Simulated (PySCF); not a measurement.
Gas-phase equilibrium of 1 mol NH3, 26 mol H2 at 1200 K and 10.0 bar, among 8 species (NH, N2, H, H2, N2H2, N, NH3, NH2). Only gases are allowed; each row takes one source of thermochemistry for all species, and Cantera finds the minimum.

Computed with PySCF and rigid-rotor harmonic-oscillator thermochemistry at 1 bar. The comparison is the NASA 1993 polynomial table, which mixes measured and estimated data. † marks an energy on the PBE0/def2-TZVP geometry and frequencies; other levels use their own. MP2 freezes the core. 6-31G* has spherical d functions here. Open shells (unrestricted) among the columns below: H (multiplicity 2); the rest are closed-shell singlets. MP2 isn't extrapolated to the basis-set limit. The harmonic model lacks anharmonicity and excited electronic states, which grow with temperature; levels with a mode under 35 cm⁻¹ are left out.

Molecules larger than those listed are left out. Table species left out: N2H4.

With table thermochemistry: H2 0.98, N2 0.018, NH3 0.00025, H 6.2e-8.

### Question
How far does the composition move with the other sources (BLYP/def2-TZVP†, HF/6-31G*, MP2/def2-SVP†, MP2/def2-TZVPP†, PBE/def2-TZVP†, ωB97M-V/def2-TZVP†)?

### Answer
```json
[
 {"thermochemistry": "table", "x H2": "0.98", "x N2": "0.018", "x NH3": "0.00025", "x H": "6.2e-8"},
 {"thermochemistry": "BLYP/def2-TZVP†", "x H2": "0.98", "x N2": "0.018", "x NH3": "3.4e-5", "x H": "6.7e-8"},
 {"thermochemistry": "HF/6-31G*", "x H2": "0.98", "x N2": "0.018", "x NH3": "1.3e-5", "x H": "2.4e-5"},
 {"thermochemistry": "MP2/def2-SVP†", "x H2": "0.98", "x N2": "0.018", "x NH3": "2.1e-5", "x H": "6.7e-7"},
 {"thermochemistry": "MP2/def2-TZVPP†", "x H2": "0.98", "x N2": "0.018", "x NH3": "0.00013", "x H": "2.3e-7"},
 {"thermochemistry": "PBE/def2-TZVP†", "x H2": "0.98", "x N2": "0.018", "x NH3": "0.00039", "x H": "1.8e-7"},
 {"thermochemistry": "ωB97M-V/def2-TZVP†", "x H2": "0.98", "x N2": "0.018", "x NH3": "0.00022", "x H": "8.4e-8"}
]
```
The most sensitive of these is H: it spans a factor of 10^2.6 over these rows; at this temperature one factor of ten is RT ln 10 = 23 kJ/mol.
